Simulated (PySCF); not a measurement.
C$_{3}$H$_{8}$In (SMILES C[CH2][In][CH3]), doublet, at a GFN2-xTB geometry (such geometries of metal compounds can be far from the true shape) (the spin is typed, not shown lowest) (core potentials on In).

PySCF was given this input:
```python
from pyscf import gto, scf, dft

mol = gto.M(
    atom='''
In    0.180383    0.451338    0.200769
C    -1.561851    1.146072    1.674964
H    -1.894097    0.254443    2.206083
H    -2.386511    1.537348    1.079984
H    -1.243701    1.899721    2.392665
C    -0.155828   -1.704880   -0.895024
C     0.835226   -2.012747   -1.996975
H    -1.178863   -1.649088   -1.274179
H    -0.111466   -2.444806   -0.092684
H     1.853456   -2.044741   -1.606074
H     0.790707   -1.255953   -2.782148
H     0.626431   -2.983154   -2.459134
''',
    basis='def2-sv(p)',
    ecp={'In': 'def2-sv(p)'},
    charge=0,
    spin=1,
    verbose=4,
)

mf = dft.UKS(mol)
mf.xc = 'm062x'
mf.kernel()
```

Q: Predict the dipole moment from M062X/def2-SV(P) run with PySCF.

A: 0.29 D

Q: What nuclear repulsion energy does M062X/def2-SV(P) give?

A: 166.0170 Eh

Q: Estimate the number of basis functions that M062X/def2-SV(P) returns for this input.

A: 84

Q: Give the HOMO energy at the level M062X/def2-SV(P).

A: -5.99 eV

Q: Predict the Mulliken (on the basis functions themselves) charges in atom order from M062X/def2-SV(P).

A: In1 0.48, C2 -0.69, H3 0.14, H4 0.14, H5 0.14, C6 -0.53, C7 -0.31, H8 0.13, H9 0.13, H10 0.12, H11 0.12, H12 0.12

Q: What <S^2> does M062X/def2-SV(P) give?

A: 0.762

These values belong to the state on which the SCF converged, which isn't shown to be the lowest.
